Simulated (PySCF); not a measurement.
PySCF input for C4H8OSi, SMILES C=C([SiH3])CC=O, PBE/def2-TZVP. Geometry: B3LYP-D3(BJ)/def2-SVP. The structure was generated by enumeration, and PubChem lists no compound with its InChIKey, so it may never have been made. Other conformers were not sampled.

```python
import numpy as np
from pyscf import gto, scf, dft, lo
from pyscf.data import radii
from pyscf.prop.polarizability import rks as pol

mol = gto.M(
    atom='''
    C     0.52263000    1.73323326   -0.72804428
    C     0.45326329    0.60828861    0.00189548
    Si    1.92771586   -0.56174604    0.08784812
    C    -0.81532506    0.25725565    0.76046436
    C    -1.68023742   -0.72258497   -0.01501180
    O    -2.84987309   -0.55757851   -0.24422125
    H    -0.31608752    2.43849559   -0.77882616
    H     1.41786140    2.00050027   -1.29776045
    H     1.54373348   -1.93065840   -0.37056855
    H     3.03065050   -0.04096232   -0.76701936
    H     2.39236008   -0.68234495    1.50248430
    H    -0.56729192   -0.22480503    1.72568674
    H    -1.42842312    1.14626123    0.97381881
    H    -1.14382513   -1.63856925   -0.37974161
    ''',
    basis='def2-TZVP',
    charge=0,
    spin=0,
    max_memory=1600,
    verbose=4,
)
mf = dft.RKS(mol, xc='pbe').density_fit(auxbasis='def2-universal-jkfit')
mf.grids.level = 3
mf.conv_tol = 1e-10
mf.max_cycle = 100
mf.kernel()
mf.analyze()

dm = mf.make_rdm1()
dma, dmb = (dm[0], dm[1]) if dm.ndim == 3 else (dm / 2, dm / 2)
S, Zs, sl = mol.intor('int1e_ovlp'), mol.atom_charges(), mol.aoslice_by_atom()[:, 2:]
def atom_sum(d, blocks=sl):
    return np.array([d[p0:p1].sum() for p0, p1 in blocks])
pop = {'Mulliken': (atom_sum(np.diag(dma @ S)), atom_sum(np.diag(dmb @ S)))}
for name, c in (('lowdin', lo.orth_ao(mol, 'lowdin', pre_orth_ao=None)), ('meta_lowdin', lo.orth_ao(mol, 'meta_lowdin'))):
    c = S @ c
    pop[name] = (atom_sum(np.diag(c.T @ dma @ c)), atom_sum(np.diag(c.T @ dmb @ c)))
orbo = mf.mo_coeff[:, mf.mo_occ > 0]
c = S @ lo.vec_lowdin(lo.iao.iao(mol, orbo), S)
ref = lo.iao.reference_mol(mol).aoslice_by_atom()[:, 2:]
pop['IAO'] = (atom_sum(np.diag(c.T @ dma @ c), ref), atom_sum(np.diag(c.T @ dmb @ c), ref))
for name, (a, b) in pop.items():
    print(name, 'charges', (Zs - a - b).round(4), 'spin', (a - b).round(4))
PS, RS = (dma + dmb) @ S, (dma - dmb) @ S
mayer = np.array([[(PS[a:b, c:d] * PS[c:d, a:b].T + RS[a:b, c:d] * RS[c:d, a:b].T).sum() for c, d in sl] for a, b in sl])
c = S @ lo.orth_ao(mol, 'lowdin', pre_orth_ao=None)
wa, wb = c.T @ dma @ c, c.T @ dmb @ c
wiberg = np.array([[2 * (wa[a:b, e:f]**2 + wb[a:b, e:f]**2).sum() for e, f in sl] for a, b in sl])
for i in range(mol.natm):
    for j in range(i):
        if max(mayer[i, j], wiberg[i, j]) > 0.1:
            print(f'bond order {mol.atom_symbol(j)}{j + 1}-{mol.atom_symbol(i)}{i + 1}: Mayer {mayer[i, j]:.3f}, Wiberg (Lowdin) {wiberg[i, j]:.3f}')
# multipoles about the centre of nuclear charge
Zn = np.array([gto.charge(mol.atom_pure_symbol(i)) for i in range(mol.natm)])
O = Zn @ mol.atom_coords() / Zn.sum()
R = mol.atom_coords() - O
with mol.with_common_orig(O):
    r, rr = mol.intor('int1e_r'), mol.intor('int1e_rr').reshape(3, 3, mol.nao, mol.nao)
dip = (Zs @ R - np.einsum('xij,ij->x', r, dma + dmb)) * 2.541746473
q2 = np.einsum('a,ax,ay->xy', Zs, R, R) - np.einsum('xyij,ij->xy', rr, dma + dmb)
quad = (1.5 * q2 - 0.5 * np.trace(q2) * np.eye(3)) * 1.3450342
print('dipole / D', dip.round(4), 'traceless quadrupole (Buckingham) / D A', quad.round(4))
# charges fitted to the electrostatic potential on shells of 1.4 to 2.0 van der Waals radii
rv = radii.VDW[Zn]
leb = dft.LebedevGrid.MakeAngularGrid(50)[:, :3]
pts = np.vstack([p for s in (1.4, 1.6, 1.8, 2.0) for i in range(mol.natm) for p in [mol.atom_coord(i) + s * rv[i] * leb]
                 for p in [p[(np.linalg.norm(p[:, None] - mol.atom_coords(), axis=2) >= s * rv - 1e-6).all(1)]]])
A = 1 / np.linalg.norm(pts[:, None] - mol.atom_coords(), axis=2)
V = A @ Zs - np.hstack([np.einsum('gij,ij->g', mol.intor('int1e_grids', grids=p), dma + dmb) for p in np.array_split(pts, 40)])
n = mol.natm
esp = np.linalg.solve(np.block([[A.T @ A, np.ones((n, 1))], [np.ones((1, n)), np.zeros((1, 1))]]), np.r_[A.T @ V, mol.charge])[:n]
print('ESP charges', esp.round(4))
p = pol.Polarizability(mf)
p.max_cycle_cphf = 60
try:
    alpha = p.polarizability()
except RuntimeError as err:
    print('polarisability failed:', err)
```

Log of the run:

```
PySCF version 2.14.0

[INPUT] verbose = 4
[INPUT] num. atoms = 14
[INPUT] num. electrons = 54
[INPUT] charge = 0
[INPUT] spin (= nelec alpha-beta = 2S) = 0
[INPUT] symmetry False subgroup None
[INPUT] Mole.unit = angstrom
[INPUT] Symbol           X                Y                Z      unit          X                Y                Z       unit  Magmom
[INPUT]  1 C      0.522630000000   1.733233260000  -0.728044280000 AA    0.987627564481   3.275336171387  -1.375804295756 Bohr   0.0
[INPUT]  2 C      0.453263290000   0.608288610000   0.001895480000 AA    0.856543480419   1.149498877592   0.003581938075 Bohr   0.0
[INPUT]  3 Si     1.927715860000  -0.561746040000   0.087848120000 AA    3.642855021380  -1.061546167159   0.166008887358 Bohr   0.0
[INPUT]  4 C     -0.815325060000   0.257255650000   0.760464360000 AA   -1.540741065895   0.486142722497   1.437069367893 Bohr   0.0
[INPUT]  5 C     -1.680237420000  -0.722584970000  -0.015011800000 AA   -3.175188548046  -1.365487695027  -0.028368190637 Bohr   0.0
[INPUT]  6 O     -2.849873090000  -0.557578510000  -0.244221250000 AA   -5.385479629868  -1.053670676843  -0.461511276299 Bohr   0.0
[INPUT]  7 H     -0.316087520000   2.438495590000  -0.778826160000 AA   -0.597318844193   4.608088821060  -1.471768141047 Bohr   0.0
[INPUT]  8 H      1.417861400000   2.000500270000  -1.297760450000 AA    2.679369728592   3.780397622418  -2.452411825792 Bohr   0.0
[INPUT]  9 H      1.543733480000  -1.930658400000  -0.370568550000 AA    2.917233486522  -3.648415616091  -0.700273069877 Bohr   0.0
[INPUT] 10 H      3.030650500000  -0.040962320000  -0.767019360000 AA    5.727099424276  -0.077407566227  -1.449456522639 Bohr   0.0
[INPUT] 11 H      2.392360080000  -0.682344950000   1.502484300000 AA    4.520905342543  -1.289445077980   2.839283833459 Bohr   0.0
[INPUT] 12 H     -0.567291920000  -0.224805030000   1.725686740000 AA   -1.072026361479  -0.424819938125   3.261075315394 Bohr   0.0
[INPUT] 13 H     -1.428423120000   1.146261230000   0.973818810000 AA   -2.699328486797   2.166119791907   1.840250845850 Bohr   0.0
[INPUT] 14 H     -1.143825130000  -1.638569250000  -0.379741610000 AA   -2.161516230095  -3.096447118634  -0.717607641001 Bohr   0.0

nuclear repulsion = 267.939337019286
number of shells = 100
number of NR pGTOs = 357
number of NR cGTOs = 240
basis = def2-TZVP
ecp = {}


[settings echo left out]
init E= -521.839694720032
  HOMO = -0.301943201132382  LUMO = -0.129416442006275  gap/eV = 4.69469
cycle= 1 E= -521.401276025748  delta_E= 0.438  |g|= 0.891  |ddm|= 2.86
  HOMO = -0.0521257678488456  LUMO = -0.0179714722038975  gap/eV = 0.92939
cycle= 2 E= -520.19400789783  delta_E= 1.21  |g|= 2.47  |ddm|= 10.3
  HOMO = -0.21081109637708  LUMO = -0.072554539094472  gap/eV = 3.76215
cycle= 3 E= -521.529690408528  delta_E= -1.34  |g|= 0.361  |ddm|= 9.77
  HOMO = -0.22301587582254  LUMO = -0.0898407108752756  gap/eV = 3.62388
cycle= 4 E= -521.552424370216  delta_E= -0.0227  |g|= 0.207  |ddm|= 0.478
  HOMO = -0.215294988830038  LUMO = -0.0801314918334613  gap/eV = 3.67799
cycle= 5 E= -521.561619407319  delta_E= -0.0092  |g|= 0.0825  |ddm|= 0.186
  HOMO = -0.215876072072405  LUMO = -0.0797503034145551  gap/eV = 3.70417
cycle= 6 E= -521.563121243043  delta_E= -0.0015  |g|= 0.0299  |ddm|= 0.0631
  HOMO = -0.215782999888205  LUMO = -0.0796920445016514  gap/eV = 3.70322
cycle= 7 E= -521.563377915711  delta_E= -0.000257  |g|= 0.00625  |ddm|= 0.0289
  HOMO = -0.216470670567531  LUMO = -0.0801379364884252  gap/eV = 3.70980
cycle= 8 E= -521.563388358503  delta_E= -1.04e-05  |g|= 0.00179  |ddm|= 0.0105
  HOMO = -0.21638454969105  LUMO = -0.0800298867022989  gap/eV = 3.71040
cycle= 9 E= -521.563389028549  delta_E= -6.7e-07  |g|= 0.000588  |ddm|= 0.00179
  HOMO = -0.216426115451327  LUMO = -0.0800490196221317  gap/eV = 3.71101
cycle= 10 E= -521.563389112735  delta_E= -8.42e-08  |g|= 0.000168  |ddm|= 0.000938
  HOMO = -0.216428274874438  LUMO = -0.0800555948915072  gap/eV = 3.71089
cycle= 11 E= -521.563389119503  delta_E= -6.77e-09  |g|= 3.47e-05  |ddm|= 0.000173
  HOMO = -0.216423103808083  LUMO = -0.0800506167297509  gap/eV = 3.71088
cycle= 12 E= -521.563389119803  delta_E= -3e-10  |g|= 1.08e-05  |ddm|= 7.29e-05
  HOMO = -0.216423315918526  LUMO = -0.0800510538730046  gap/eV = 3.71088
cycle= 13 E= -521.563389119822  delta_E= -1.89e-11  |g|= 6.04e-06  |ddm|= 1.5e-05
  HOMO = -0.21642346873049  LUMO = -0.0800512895186358  gap/eV = 3.71088
Extra cycle  E= -521.563389119803  delta_E= 1.93e-11  |g|= 1.05e-05  |ddm|= 1.57e-05
converged SCF energy = -521.563389119803
**** SCF Summaries ****
Total Energy =                        -521.563389119802878
Nuclear Repulsion Energy =             267.939337019285801
One-electron Energy =                -1246.840323374653963
Two-electron Energy =                  457.337597235565340
Two-electron Coulomb Energy =          511.012106046346958
DFT Exchange-Correlation Energy =      -53.674508810781624
[...]
pop of  2 Si 3dx2-y2      0.00436
pop of  2 Si 4dxy         0.00116
pop of  2 Si 4dyz         0.00059
pop of  2 Si 4dz^2        0.00122
pop of  2 Si 4dxz         0.00178
pop of  2 Si 4dx2-y2      0.00193
pop of  2 Si 4f-3         0.00053
pop of  2 Si 4f-2         0.00021
pop of  2 Si 4f-1         0.00010
pop of  2 Si 4f+0         0.00055
pop of  2 Si 4f+1         0.00057
pop of  2 Si 4f+2         0.00008
pop of  2 Si 4f+3         0.00027
pop of  3 C 1s            1.99985
pop of  3 C 2s            1.02620
pop of  3 C 3s            0.00248
pop of  3 C 4s            0.00150
pop of  3 C 5s            0.00011
pop of  3 C 2px           1.04262
pop of  3 C 2py           1.09361
pop of  3 C 2pz           1.06817
pop of  3 C 3px           0.00359
pop of  3 C 3py           0.00249
pop of  3 C 3pz           0.00274
pop of  3 C 4px           0.00087
pop of  3 C 4py           0.00040
pop of  3 C 4pz           0.00047
pop of  3 C 3dxy          0.00093
pop of  3 C 3dyz          0.00106
pop of  3 C 3dz^2         0.00061
pop of  3 C 3dxz          0.00097
pop of  3 C 3dx2-y2       0.00084
pop of  3 C 4dxy          0.00029
pop of  3 C 4dyz          0.00022
pop of  3 C 4dz^2         0.00026
pop of  3 C 4dxz          0.00011
pop of  3 C 4dx2-y2       0.00047
pop of  3 C 4f-3          0.00005
pop of  3 C 4f-2          0.00063
pop of  3 C 4f-1          0.00041
pop of  3 C 4f+0          0.00013
pop of  3 C 4f+1          0.00013
pop of  3 C 4f+2          0.00016
pop of  3 C 4f+3          0.00055
pop of  4 C 1s            1.99986
pop of  4 C 2s            0.98481
pop of  4 C 3s            0.00876
pop of  4 C 4s            0.00058
pop of  4 C 5s            0.00015
pop of  4 C 2px           0.88280
pop of  4 C 2py           0.98727
pop of  4 C 2pz           0.82403
pop of  4 C 3px           0.01490
pop of  4 C 3py           0.00557
pop of  4 C 3pz           0.00367
pop of  4 C 4px           0.00115
pop of  4 C 4py           0.00049
pop of  4 C 4pz           0.00023
pop of  4 C 3dxy          0.00412
pop of  4 C 3dyz          0.00102
pop of  4 C 3dz^2         0.00094
pop of  4 C 3dxz          0.00273
pop of  4 C 3dx2-y2       0.00144
pop of  4 C 4dxy          0.00038
pop of  4 C 4dyz          0.00010
pop of  4 C 4dz^2         0.00010
pop of  4 C 4dxz          0.00030
pop of  4 C 4dx2-y2       0.00043
pop of  4 C 4f-3          0.00033
pop of  4 C 4f-2          0.00041
pop of  4 C 4f-1          0.00015
pop of  4 C 4f+0          0.00047
pop of  4 C 4f+1          0.00051
pop of  4 C 4f+2          0.00036
pop of  4 C 4f+3          0.00103
pop of  5 O 1s            1.99993
pop of  5 O 2s            1.68359
pop of  5 O 3s            0.00938
pop of  5 O 4s            0.00052
pop of  5 O 5s            0.00005
pop of  5 O 2px           1.48336
pop of  5 O 2py           1.71501
pop of  5 O 2pz           1.43537
pop of  5 O 3px           0.00195
pop of  5 O 3py           0.00600
pop of  5 O 3pz           0.00272
pop of  5 O 4px           0.00010
pop of  5 O 4py           0.00010
pop of  5 O 4pz           0.00005
pop of  5 O 3dxy          0.00260
pop of  5 O 3dyz          0.00021
pop of  5 O 3dz^2         0.00210
pop of  5 O 3dxz          0.00332
pop of  5 O 3dx2-y2       0.00625
pop of  5 O 4dxy          0.00011
pop of  5 O 4dyz          0.00001
pop of  5 O 4dz^2         0.00014
pop of  5 O 4dxz          0.00013
pop of  5 O 4dx2-y2       0.00042
pop of  5 O 4f-3          0.00018
pop of  5 O 4f-2          0.00003
pop of  5 O 4f-1          0.00001
pop of  5 O 4f+0          0.00008
pop of  5 O 4f+1          0.00020
pop of  5 O 4f+2          0.00017
pop of  5 O 4f+3          0.00044
pop of  6 H 1s            0.86925
pop of  6 H 2s            0.00472
pop of  6 H 3s            0.00272
pop of  6 H 2px           0.00044
pop of  6 H 2py           0.00036
pop of  6 H 2pz           0.00015
pop of  7 H 1s            0.86619
pop of  7 H 2s            0.00456
pop of  7 H 3s            0.00271
pop of  7 H 2px           0.00051
pop of  7 H 2py           0.00014
pop of  7 H 2pz           0.00036
pop of  8 H 1s            1.07385
pop of  8 H 2s            0.00301
pop of  8 H 3s            0.00070
pop of  8 H 2px           0.00032
pop of  8 H 2py           0.00275
pop of  8 H 2pz           0.00033
pop of  9 H 1s            1.06682
pop of  9 H 2s            0.00310
pop of  9 H 3s            0.00045
pop of  9 H 2px           0.00175
pop of  9 H 2py           0.00041
pop of  9 H 2pz           0.00105
pop of  10 H 1s           1.07216
pop of  10 H 2s           0.00313
pop of  10 H 3s           0.00069
pop of  10 H 2px          0.00033
pop of  10 H 2py          0.00003
pop of  10 H 2pz          0.00298
pop of  11 H 1s           0.85707
pop of  11 H 2s           0.00425
pop of  11 H 3s           0.00252
pop of  11 H 2px          0.00014
pop of  11 H 2py          0.00016
pop of  11 H 2pz          0.00059
pop of  12 H 1s           0.85892
pop of  12 H 2s           0.00550
pop of  12 H 3s           0.00281
pop of  12 H 2px          0.00026
pop of  12 H 2py          0.00039
pop of  12 H 2pz          0.00006
pop of  13 H 1s           0.91924
pop of  13 H 2s           0.00547
pop of  13 H 3s           0.00322
pop of  13 H 2px          0.00030
pop of  13 H 2py          0.00085
pop of  13 H 2pz          0.00026
 [note: PySCF takes these on meta-Lowdin orbitals]
 ** Mulliken atomic charges  **
charge of    0C =     -0.23917
charge of    1C =     -0.18802
charge of    2Si =      0.41172
charge of    3C =     -0.25292
charge of    4C =      0.27087
charge of    5O =     -0.35452
charge of    6H =      0.12236
charge of    7H =      0.12554
charge of    8H =     -0.08096
charge of    9H =     -0.07356
charge of   10H =     -0.07933
charge of   11H =      0.13528
charge of   12H =      0.13205
charge of   13H =      0.07068
Dipole moment(X, Y, Z, Debye):  2.04322,  0.54396,  0.61401
Mulliken charges [-0.2857 -0.0092  0.1161 -0.1233  0.0336 -0.2093  0.1194  0.128  -0.0224
 -0.0241 -0.0227  0.1221  0.1102  0.0673] spin [0. 0. 0. 0. 0. 0. 0. 0. 0. 0. 0. 0. 0. 0.]
lowdin charges [-0.1755 -0.3099  0.2775 -0.2394 -0.3013  0.1456  0.1278  0.129  -0.0286
 -0.0239 -0.0273  0.1614  0.1529  0.1116] spin [0. 0. 0. 0. 0. 0. 0. 0. 0. 0. 0. 0. 0. 0.]
meta_lowdin charges [-0.2392 -0.188   0.4117 -0.2529  0.2709 -0.3545  0.1224  0.1255 -0.081
 -0.0736 -0.0793  0.1353  0.132   0.0707] spin [0. 0. 0. 0. 0. 0. 0. 0. 0. 0. 0. 0. 0. 0.]
IAO charges [-0.2934 -0.243   0.5488 -0.3194  0.26   -0.3619  0.1505  0.1541 -0.1094
 -0.1006 -0.1076  0.1642  0.1635  0.0941] spin [0. 0. 0. 0. 0. 0. 0. 0. 0. 0. 0. 0. 0. 0.]
bond order C1-C2: Mayer 1.860, Wiberg (Lowdin) 2.062
bond order C1-Si3: Mayer 0.092, Wiberg (Lowdin) 0.271
bond order C2-Si3: Mayer 1.004, Wiberg (Lowdin) 1.083
bond order C1-C4: Mayer 0.031, Wiberg (Lowdin) 0.232
bond order C2-C4: Mayer 0.905, Wiberg (Lowdin) 1.180
bond order Si3-C4: Mayer 0.012, Wiberg (Lowdin) 0.145
bond order C2-C5: Mayer 0.029, Wiberg (Lowdin) 0.164
bond order C4-C5: Mayer 0.917, Wiberg (Lowdin) 1.228
bond order C4-O6: Mayer -0.070, Wiberg (Lowdin) 0.191
bond order C5-O6: Mayer 2.184, Wiberg (Lowdin) 2.796
bond order C1-H7: Mayer 0.934, Wiberg (Lowdin) 0.878
bond order C2-H7: Mayer 0.014, Wiberg (Lowdin) 0.114
bond order C1-H8: Mayer 0.948, Wiberg (Lowdin) 0.882
bond order C2-H8: Mayer 0.001, Wiberg (Lowdin) 0.114
bond order Si3-H9: Mayer 0.933, Wiberg (Lowdin) 0.942
bond order Si3-H10: Mayer 0.947, Wiberg (Lowdin) 0.941
bond order Si3-H11: Mayer 0.934, Wiberg (Lowdin) 0.943
bond order C4-H12: Mayer 0.923, Wiberg (Lowdin) 0.805
bond order C4-H13: Mayer 0.923, Wiberg (Lowdin) 0.823
bond order C5-H14: Mayer 0.947, Wiberg (Lowdin) 0.860
dipole / D [2.0432 0.544  0.614 ] traceless quadrupole (Buckingham) / D A [[-11.1861  -1.7695  -3.805 ]
 [ -1.7695   6.5116  -2.1749]
 [ -3.805   -2.1749   4.6745]]
ESP charges [-0.4937  0.1559  0.05   -0.3052  0.4666 -0.4275  0.2018  0.1908 -0.0276
 -0.0132 -0.0282  0.1193  0.1236 -0.0124]
Isotropic polarizability 80.8767406262
Polarizability anisotropy 23.4069185154
```

The calculation finished and met its thresholds.

Cost: around 3 core-minutes (rough).
